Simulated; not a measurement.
Two members of one family (Triphenylsulfonium salts), computed with an electronic-structure code in the gas phase. Binding counts from free atoms in the multiplicity of their measured ground term, without zero-point energy. A dash marks a value that wasn't run or was left out as unsound. The structures are stationary points that may keep the symmetry of their start. Remarks come from the PBE and PBE0 runs and from stability tests at other levels; not every state was tested. HOMO above LUMO (over both spins in singlets and doublets, within one spin in higher multiplets; at PBE or PBE0), or a gap under 0.15 eV within one spin, warns that the state may not be the lowest or that an electron is smeared out.

First: triphenylsulfonium pentafluorobenzenesulfonate (singlet, charge 0, PBE-D4/def2-SVP geometry).

```xyz
49

O    -0.3270    0.3544    2.5523
S     0.9947    0.9289    2.1442
O     2.1900    0.3089    2.7674
O     1.1159    1.1200    0.6421
C     0.9326    2.6655    2.7548
C     1.9023    3.2232    3.6065
F     2.9546    2.5338    4.0461
C     1.7972    4.5578    4.0426
F     2.7260    5.0748    4.8578
C     0.7244    5.3552    3.6215
F     0.6257    6.6228    4.0313
C    -0.2512    4.8141    2.7681
F    -1.2784    5.5734    2.3634
C    -0.1342    3.4834    2.3432
F    -1.0887    3.0175    1.5256
C     0.8351   -3.5173   -4.7354
C     1.8674   -2.6089   -4.4636
C     1.7575   -1.7288   -3.3744
C     0.6096   -1.7733   -2.5674
S     0.6184   -0.6093   -1.1675
C    -0.9954    0.1912   -1.3677
C    -1.6917    0.6368   -0.2344
C    -2.8831    1.3504   -0.4367
C    -3.3521    1.6226   -1.7301
C    -2.6266    1.1807   -2.8476
C    -1.4357    0.4608   -2.6748
C     0.4442   -1.7410    0.2183
C    -0.7761   -2.3439    0.5572
C    -0.8110   -3.1968    1.6666
C     0.3542   -3.4324    2.4145
C     1.5600   -2.8143    2.0614
C     1.6164   -1.9574    0.9548
C    -0.4321   -2.6789   -2.8331
C    -0.3125   -3.5495   -3.9225
H     0.9216   -4.2079   -5.5887
H     2.7650   -2.5804   -5.0995
H     2.5611   -1.0098   -3.1479
H    -1.3131    0.4588    0.7888
H    -3.4335    1.7113    0.4449
H    -4.2847    2.1908   -1.8707
H    -2.9834    1.3986   -3.8655
H    -0.8668    0.1189   -3.5502
H    -1.6957   -2.1201   -0.0018
H    -1.7625   -3.6638    1.9598
H     0.3114   -4.0873    3.2981
H     2.4626   -2.9589    2.6721
H     2.5387   -1.4114    0.7151
H    -1.3292   -2.7001   -2.2005
H    -1.1218   -4.2632   -4.1384
```

```
             level  HOMO (eV)  LUMO (eV)  gap (eV)  vertical IE (eV)  vertical triplet (eV)  binding per atom (eV)
   PBE-D4/def2-SVP      -4.83      -2.81      2.02              7.36                   3.44                   5.32
r2SCAN-D4/def2-SVP      -5.28      -2.77      2.52                 –                      –                   5.10
  PBE0-D4/def2-SVP      -6.51      -2.03      4.48              8.15                   3.94                   5.15
```

Remarks: gap within one spin near zero at PBE or PBE0 (+1 doublet), gap within one spin near zero at PBE or PBE0 (triplet).

Second: triphenylsulfonium tris(triflyl)methide (singlet, charge 0, PBE-D4/def2-SVP geometry).

```xyz
56

O    -0.8153    3.8036    2.2603
S    -0.1211    2.9936    1.2443
O    -0.9074    2.1072    0.3414
C     1.1809    2.1331    2.0117
S     2.1420    1.0648    1.0512
O     1.9401    1.4803   -0.3712
O     2.0259   -0.3782    1.3997
C     3.9991    1.4913    1.3610
F     4.1310    2.7259    1.8426
F     4.5877    1.4218    0.1539
F     4.5665    0.6055    2.1676
S     1.4181    2.1655    3.7324
O     1.2126    3.4963    4.3205
O     2.6349    1.3587    3.9875
C     0.0015    1.1091    4.4569
F     0.2883   -0.2020    4.3124
F    -1.1592    1.3572    3.8314
F    -0.1257    1.3842    5.7574
C     0.7144    4.2721    0.0608
F     0.1186    5.4514    0.2634
F     2.0185    4.3850    0.3185
F     0.5361    3.9090   -1.2163
C    -3.4419   -1.9081    2.1435
C    -2.1475   -1.5729    2.5732
C    -1.1857   -1.1424    1.6502
C    -1.5489   -1.0747    0.2950
S    -0.2515   -0.4583   -0.7833
C     0.7221   -1.9174   -1.1748
C     2.0591   -1.6574   -1.5179
C     2.8858   -2.7431   -1.8396
C     2.3845   -4.0540   -1.7946
C     1.0514   -4.2923   -1.4212
C     0.2048   -3.2200   -1.1043
C    -1.0765   -0.0747   -2.3385
C    -1.2977   -1.0439   -3.3316
C    -1.9256   -0.6515   -4.5225
C    -2.3145    0.6846   -4.7103
C    -2.0721    1.6397   -3.7092
C    -1.4412    1.2714   -2.5121
C    -2.8361   -1.3940   -0.1590
C    -3.7843   -1.8170    0.7839
H    -4.1947   -2.2350    2.8753
H    -1.8775   -1.6235    3.6373
H    -0.1680   -0.8675    1.9674
H     2.4410   -0.6258   -1.4979
H     3.9362   -2.5611   -2.1080
H     3.0429   -4.9004   -2.0381
H     0.6670   -5.3220   -1.3674
H    -0.8346   -3.3949   -0.7920
H    -0.9745   -2.0842   -3.1864
H    -2.1049   -1.3983   -5.3114
H    -2.8027    0.9848   -5.6495
H    -2.3645    2.6893   -3.8614
H    -1.2361    2.0001   -1.7118
H    -3.0995   -1.3012   -1.2225
H    -4.8024   -2.0698    0.4521
```

Estimate how these quantities change from the first to the second (second minus first).


```
             level  Δ HOMO (eV)  Δ LUMO (eV)  Δ gap (eV)  Δ vertical IE (eV)  Δ vertical triplet (eV)  Δ binding per atom (eV)
   PBE-D4/def2-SVP        -0.96        -0.06        0.91                0.59                     0.29                    -0.36
r2SCAN-D4/def2-SVP        -1.00        -0.06        0.93                   –                        –                    -0.36
  PBE0-D4/def2-SVP        -0.85        -0.05        0.80                0.56                     0.10                    -0.39
```

Remarks: gap within one spin near zero at PBE or PBE0 (+1 doublet), gap within one spin near zero at PBE or PBE0 (triplet).

Wall time of the runs with 49 to 56 atoms in the input: r2SCAN-D4/def2-SVP single point (2 runs), 8 to 9 s each; PBE-D4/def2-SVP single point (7 runs), 6 to 63 s each; PBE0-D4/def2-SVP single point (8 runs), 7.5 to 48 s each; PBE-D4/def2-SVP relaxation (2 runs), 51 s to 3.2 min each. They ran on one NVIDIA H100 GPU, with 2 to 4 threads of AMD EPYC 7R13. Launch command of the longest: `dft run in.yaml --threads 4 --pin off --events-out ev --progress --plain --max-ram 46080MiB --backend cuda --devices 0, --max-vram 37GiB`. This isn't a like-for-like benchmark. The hosts and some GPUs were shared, so the times are rough. The program was a development build.
